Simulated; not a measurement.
GaEt3 adduct: PBE-D4/def2-TZVP single points on relaxed structures, gas phase. Binding counts from free atoms in the multiplicity of their measured ground term, without zero-point energy. The structures are stationary points that may keep the symmetry of their start.

Estimate the order by gap (eV), lowest first.
A. Ga(THF)Et3 (C10H23GaO) (singlet)
B. Ga(NH2tBu)Et3 (C10H26GaN) (singlet)
C. Ga(PH3)Et3 (C6H18GaP) (singlet)

B (4.28), C (4.38), A (4.80).

In full:

```
                  species  atoms    state            geometry  HOMO (eV)  LUMO (eV)  gap (eV)  binding per atom (eV)  point group (within 0.1 Å)
    Ga(PH3)Et3 (C6H18GaP)     26  singlet  r2SCAN-D4/def2-SVP      -5.34      -0.95      4.38                   3.76                          C3
   Ga(THF)Et3 (C10H23GaO)     35  singlet     PBE-D4/def2-SVP      -5.09      -0.29      4.80                   4.10                           –
Ga(NH2tBu)Et3 (C10H26GaN)     38  singlet     PBE-D4/def2-SVP      -4.98      -0.70      4.28                   4.02                           –
```

The gap (eV) runs from 4.28 (Ga(NH2tBu)Et3) to 4.80 (Ga(THF)Et3).

Run times: 10 of the runs behind this (inputs of 26 to 38 atoms) took 4.7 to 64 s of wall time each (median 19 s), on 4 threads of Arm Neoverse V1 or Intel Xeon Platinum 8488C. The hosts were shared with other jobs. The program was a development build.
